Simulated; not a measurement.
Values are calculated unless marked as measured or tabulated.
Er IV, 65 electrons, occupied as [Xe] 4f11 (the NIST ground configuration).

Code: a radial shooting solver on a logarithmic mesh with Libxc functionals. Model: Dirac Kohn-Sham, exchange-only LDA, spin-unpolarised, spherical densities, point nucleus; open shells are shared between the two j in proportion to 2j + 1.

Energy parts (Ry):
| part | energy |
|---|---|
| total | -26166.0366 |
| kinetic | 28891.3401 |
| electron-nucleus | -64633.6475 |
| Hartree | 10102.3362 |
| exchange | -526.0654 |

Orbitals (lengths in bohr, moments of r in powers of bohr):
orbital     occ.  eigenvalue (Ry)       <r^4>  small-component weight
1s1/2          2        -4210.531   8.662e-07                6.47e-02
2s1/2          2        -708.9346   0.0001341                1.44e-02
2p1/2          2        -675.5460  0.00008200                1.45e-02
2p3/2          4        -608.2369   0.0001119                1.33e-02
3s1/2          2        -160.6315    0.005097                4.65e-03
3p1/2          2        -145.9574    0.004570                4.60e-03
3p3/2          4        -131.8282    0.005762                4.26e-03
3d3/2          4        -106.6533    0.004049                4.14e-03
3d5/2          6        -103.5633    0.004348                4.05e-03
4s1/2          2        -33.51374      0.1239                1.50e-03
4p1/2          2        -27.65117      0.1388                1.42e-03
4p3/2          4        -24.44833      0.1758                1.29e-03
4d3/2          4        -14.78138      0.2427                1.11e-03
4d5/2          6        -14.19786      0.2620                1.08e-03
4f5/2    4.71429         -2.54144       1.550                6.73e-04
4f7/2    6.28571         -2.45634       1.684                6.58e-04
5s1/2          2         -5.91244       4.288                3.17e-04
5p1/2          2         -4.27626       6.932                2.55e-04
5p3/2          4         -3.84206       9.111                2.23e-04
5d3/2          0         -1.77556       41.32                1.08e-04
5d5/2          0         -1.73754       44.60                1.03e-04
6s1/2          0         -1.67158       139.0                6.39e-05

The highest occupied level is 4f7/2 at -33.420 eV. For comparison, the ionisation energy in NIST's Atomic Spectra Database is 42.42 eV (semi-empirical). In exact Kohn-Sham theory the highest level is minus the ionisation energy, but local and semilocal functionals leave it too shallow, through self-interaction and a potential that decays too fast; potentials with the right tail come closer. The density falls to 0.001 e/bohr^3 at r = 3.15 bohr. Summed over all electrons, <r^2> = 33.43 bohr^2, which gives a Langevin (diamagnetic) susceptibility term of -26.5 x 10^-6 cm^3/mol.

Beside tabulated values, note that spin-unpolarised runs miss the spin-polarisation part of the exchange energy of open shells.

Timing: the run behind this took 0.19 s (wall time) on one thread (processor not recorded).
